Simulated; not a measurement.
The numbers below are computed, except where a source is named.
Species: neutral actinium. Configuration: [Rn] 6d3 (not the ground configuration). Code: a radial shooting solver on a logarithmic mesh with Libxc functionals. Model: scalar-relativistic Kohn-Sham, TASK exchange with Perdew-Wang LDA correlation, spin-polarised, spherical densities, finite nucleus; open shells are filled with parallel spins first (spin-orbit coupling, left out, can overturn this in heavy ions); meta-GGA in the generalised Kohn-Sham scheme; Fermi nuclear charge, rms radius 5.6697 fm.

Local quantities along the radius. ELF = 1/(1 + alpha^2) is the electron localisation function; alpha = (tau - tau_W)/tau_unif compares the Pauli kinetic energy density with that of the uniform gas (summed over spins). tau is taken from the large components.

r (bohr)     ELF    alpha
0.0005641  1.000  0.01814
0.0007769  1.000  0.01971
0.00107    1.000  0.02208
0.001462   0.999  0.02562
0.002013   0.999  0.03136
0.002772   0.998  0.04102
0.003817   0.997  0.05847
0.005215   0.992  0.09187
0.007182   0.973   0.1670
0.00989    0.890   0.3511
0.01362    0.617   0.7882
0.01876    0.350    1.363
0.02562    0.421    1.172
0.03529    0.684   0.6790
0.0486     0.717   0.6276
0.06692    0.431    1.149
0.09143    0.420    1.176
0.1259     0.700   0.6552
0.1734     0.488    1.025
0.2388     0.373    1.296
0.3288     0.714   0.6323
0.4492     0.501   0.9985
0.6186     0.385    1.264
0.852      0.661   0.7157
1.173      0.377    1.286
1.603      0.501   0.9979
2.207      0.664   0.7107
3.04       0.381    1.275
4.186      0.203    1.983
5.765      0.097    3.044
7.876      0.020    7.010
10.85      0.002    24.14

On this mesh the ELF has minima near r = 0.022, 0.079, 0.20, 0.53, 1.4 bohr, which separate the shells, and maxima near 0.041 (0.74), 0.13 (0.70), 0.33 (0.71), 0.85 (0.66), 2.2 (0.66).

Run time: the run behind this needed 0.29 s of wall time on one thread of Arm Neoverse V2. The host was shared with other jobs.
